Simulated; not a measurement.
A set of 12 reactions (group exchange), with CCSD(T)/CBS values in kJ/mol:

```json
{"reaction": "`[NH2][Mo](=[O])(=[O])[F]` + CH₄ → `[CH3][Mo]([NH2])(=[O])=[O]` + H–F", "ΔE": "122.4"}
{"reaction": "`[OH][Ge]([OH])([OH])[Cl]` + CH₄ → `[CH3][Ge]([OH])([OH])[Cl]` + H₂O", "ΔE": "33.4"}
{"reaction": "`[OH][Sn]([OH])([F])[Br]` + CH₄ → `[CH3][Sn]([OH])([OH])[F]` + HBr", "ΔE": "95.6"}
{"reaction": "`C=N[C](=C)[GeH3]` + `C=C(C)[SiH3]` → `C=[C]([SiH3])[GeH3]` + `C=NC(=C)C`", "ΔE": "-13.7"}
{"reaction": "`[SiH3][CH2][AlH][S][SiH3]` + `N[SiH3]` → `N[SiH2][AlH][S][SiH3]` + `C[SiH3]`", "ΔE": "16.3"}
{"reaction": "`O[SiH2][GeH2][SH]` + CH₄ → `C[SiH2][GeH2][SH]` + H₂O", "ΔE": "78.9"}
{"reaction": "`N=C[CH2][SnH3]` + BH₃ → `B[CH2][SnH3]` + `C=N`", "ΔE": "-55.8"}
{"reaction": "`[SiH3][GeH2][GeH2][SiH2][GeH3]` + `[SiH3][SiH3]` → `[SiH3][SiH2][GeH2][GeH2][SiH2][GeH3]` + SiH₄", "ΔE": "-9.8"}
{"reaction": "`[GeH3][SbH2]` + `F[SiH](F)Cl` → `F[Si](F)(Cl)[GeH3]` + `[SbH3]`", "ΔE": "43.6"}
{"reaction": "`CC[Se]C` + SiH₄ → `CC[Se][SiH3]` + CH₄", "ΔE": "-108.7"}
{"reaction": "`[SiH3][O][AlH][SiH3]` + `CC1(Cl)C=C1` → `[SiH3]C1(Cl)C=C1` + `[CH3][AlH][O][SiH3]`", "ΔE": "-23.8"}
{"reaction": "`C[SiH2][CH2][GeH3]` + `C=NC#N` → `N#[C][GeH3]` + `C=NC[SiH2]C`", "ΔE": "-14.2"}
```

Calculated with an electronic-structure code (gas phase, PBE0-D4/def2-TZVP geometries, no zero-point term in ΔE). CBS: MP2 limit from def2 TZ/QZ plus the TZ coupled-cluster correction, frozen cores. This one scheme is used for every species. Functionals use def2-TZVPP. B3LYP here is the variant with VWN-RPA as its local correlation; programs differ in this. def2 core potentials past Kr. For Br, Ge, Mo, Sb, Se, Sn outer-core shells are correlated without core-valence functions, which leaves a few kJ/mol of doubt a bond. Scalar relativity is left out up to krypton. One conformer a species, not always the lowest. Close contacts that the SMILES don't draw, and that count in the energies: H···Al 2.00 Å in `N[SiH2][AlH][S][SiH3]`.

Problem. Give the mean, mean absolute and largest difference (level minus CCSD(T)/CBS, kJ/mol) for: PBE-D4, r2SCAN-D4, B3LYP-D4, ωB97M-V, B2PLYP, r2SCAN, PBE0, B3LYP, HF/def2-TZVPP, SCS-MP2/def2-TZVPP, MP2/def2-QZVPP, SCS-MP2/def2-QZVPP, HF/CBS(def2), MP2/CBS(def2). (Estimate.)

Solution. The program gave:
| level | mean | mean absolute | largest |
| --- | --- | --- | --- |
| PBE-D4 | 0.7 | 7.6 | -21.7 |
| r2SCAN-D4 | 3.8 | 7.1 | 27.3 |
| B3LYP-D4 | 3.8 | 5.0 | 19.8 |
| ωB97M-V | 1.1 | 3.6 | 15.2 |
| B2PLYP | 4.8 | 5.3 | 21.6 |
| r2SCAN | 4.3 | 7.5 | 28.6 |
| PBE0 | 2.1 | 6.3 | -16.6 |
| B3LYP | 6.1 | 6.6 | 26.9 |
| HF/def2-TZVPP | 10.8 | 12.9 | 22.2 |
| SCS-MP2/def2-TZVPP | 3.2 | 5.7 | 10.4 |
| MP2/def2-QZVPP | 0.8 | 3.2 | -8.5 |
| SCS-MP2/def2-QZVPP | 2.9 | 5.1 | 9.4 |
| HF/CBS(def2) | 11.1 | 13.4 | 23.1 |
| MP2/CBS(def2) | 0.3 | 3.6 | -9.6 |

The largest T1 diagnostic in the set is 0.025, for `[CH3][Mo]([NH2])(=[O])=[O]` (customary mark 0.02).

CCSD(T)/CBS is a level of theory with its own doubt, and the functionals carry their triple-zeta basis error, so these figures describe this set and don't rank the functionals.

Wall-clock times of runs on species here (2 to 20 atoms): PBE-D4/def2-TZVPP single point (42 runs), 0.2 to 4.8 s each on 2 to 6 threads, plus one NVIDIA H100 GPU for 3 of the runs; r2SCAN-D4/def2-TZVPP single point (42 runs), 0.45 to 9.5 s each on 2 to 6 threads, plus one NVIDIA H100 GPU for 3 of the runs; B97M-V/def2-TZVPP single point (31 runs), 0.45 to 75 s each on 2 to 6 threads, plus one NVIDIA H100 GPU for 2 of the runs; wB97M-V/def2-TZVPP single point (42 runs), 0.55 to 24 s each on 2 to 6 threads, plus one NVIDIA H100 GPU for 3 of the runs; PBE0-D4/def2-TZVP relaxation (42 runs), 0.76 to 99 s each on 2 to 6 threads, plus one NVIDIA H100 GPU for 4 of the runs; CCSD(T)/def2-TZVPP single point (42 runs), 0.25 s to 20 min each on 2 to 6 threads, plus one NVIDIA H100 GPU for 4 of the runs. They ran on various AMD EPYC, Arm Neoverse and Intel Xeon processors (where recorded). Some hosts and some GPUs were shared, and the program was a development build.
